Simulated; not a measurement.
Telling isomers of C2F2Si apart by their spectra

These gas-phase data were calculated for one isomer of C2F2Si at B3LYP/6-31G* (harmonic, unscaled wavenumbers; equilibrium rotational constants with average atomic masses):

* rotational constants: 8.337, 3.01, 2.212 GHz
* all wavenumbers above 1500 cm⁻¹: 1993
* dipole moment: 4.40 D (PBE0/def2-TZVPD)

Candidates:

(1) `[C]=C=[Si](F)F`, a singlet
(2) `FC#C[Si]F`, a singlet

Task: Which candidate do the data belong to?

Result: Candidate (1). No mode falls between 2050 and 2400 cm⁻¹, where the C≡C stretch of (2) would stand.

The same quantities for all candidates:

```
     rotational constants (GHz)  wavenumbers above 1500 cm⁻¹  dipole (D)  E above the lowest, B3LYP/6-31G* (kcal/mol)
(1)          8.337, 3.01, 2.212                         1993        4.40                                          0.0
(2)          20.38, 1.54, 1.432                         2306        1.51                                          9.0
```

Programs: an electronic-structure code.

Run times: 6 timed runs behind this (inputs of 5 atoms) took 18 s to 2.6 min of wall time each (median 39 s), on one thread of AMD EPYC (Zen 3). The hosts were shared, and the program was a development build.
